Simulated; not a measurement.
Program: an electronic-structure code. Geometries: PBE0-D4/def2-TZVP. ΔE: electronic, gas phase. CBS: MP2 limit from def2 TZ/QZ plus the TZ coupled-cluster correction, frozen cores. DFT in def2-TZVPP. B3LYP here is the variant with VWN-RPA as its local correlation; programs differ in this. One conformer a species, not always the lowest.

Reaction (redistribution): `N[SiH](O)BO` + `C=CO[SiH2][SiH3]` → `C=COBO` + `N[SiH](O)[SiH2][SiH3]`

(1) Is it downhill or uphill in electronic energy at CCSD(T)/CBS, and by how much? (Estimate.)

(2) What do these levels give: PBE0-D4, B3LYP-D4, PBE0, CCSD(T)/def2-TZVPP, SCS-MP2/def2-QZVPP, HF/CBS(def2)? (An estimate is asked.)

Largest T1 diagnostic among the species: 0.013.

Results:

(1) Computed: Downhill: ΔE = -82.1 kJ/mol.

(2) The calculation gave: PBE0-D4 -92.4, B3LYP-D4 -82.6, PBE0 -91.4, CCSD(T)/def2-TZVPP -82.5, SCS-MP2/def2-QZVPP -76.1, HF/CBS(def2) -74.9 kJ/mol.

In def2-TZVPP, CCSD(T) changes the Hartree–Fock value by −6.6 kJ/mol (the triples alone add −1.5 kJ/mol) and MP2 changes it by −5.8 kJ/mol.

Wall-clock times of runs on species here: PBE0-D4/def2-TZVP vibrational analysis (2 runs), 2.6 to 3.8 min each. They ran on 2 to 4 threads of Arm Neoverse V1 or Arm Neoverse V2. Shared hosts; development build.
